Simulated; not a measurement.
The structure below was handed to an optimiser as a first guess. SiH2(OH)2, start shape: trigonal monopyramidal, O at the apex.

```xyz
7

Si    -0.2287     0.0000    -0.6779
O     -0.2287     0.0000     1.0503
H     -1.1078     0.0000     1.4603
O      1.4996     0.0000    -0.6779
H      1.9095     0.0000     0.2012
H     -0.9220     1.2008    -0.6779
H     -0.9220    -1.2008    -0.6779
```
Charge 0, spin multiplicity 1.

**Question.** Describe the outcome of relaxing it with PBE-D3(BJ)/def2-TZVP, restricted.

**Answer.** After 8 energy evaluations the energy has fallen by 157.3 kJ/mol and the intended bonds are there, in a shape that is tetrahedral. The end point (Cs): first-order saddle, 262i cm⁻¹. The lowest imaginary mode moves mainly H5, H3. The symmetry of the start probably held the run here.
Displaced along the imaginary mode, the structure relaxes by a further 5.41 kJ/mol and now the bonds are those of the previous point, in a shape that is tetrahedral (now against before: sorted bond angles differing by up to 9°; H–O–Si–O torsions 84° against 0/180°). The end point (Cs): minimum.

Final geometry:
Bonds (Å): Si1–O2 1.659, Si1–O4 1.659, Si1–H6 1.500, Si1–H7 1.482, O2–H3 0.969, O4–H5 0.969; angles (°): O2–Si1–O4 114.7, O2–Si1–H6 109.0, O2–Si1–H7 105.2, O4–Si1–H6 109.0, O4–Si1–H7 105.2, H6–Si1–H7 113.7, Si1–O2–H3 117.2, Si1–O4–H5 117.2.

Another start of this set ends 4.85 kJ/mol lower at this level (tetrahedral; that end against this one: another conformation, H–O–Si–O torsions 66° against 84°; C2). Bonds are judged by distance (1.2 times the sum of covalent radii, 1.32 for bridging hydrogen, 1.5 where pieces are held stiffly; atoms across a flat four-ring of two O, N, S or halogen bridges, and doubly bridged s-block atoms, are not joined).
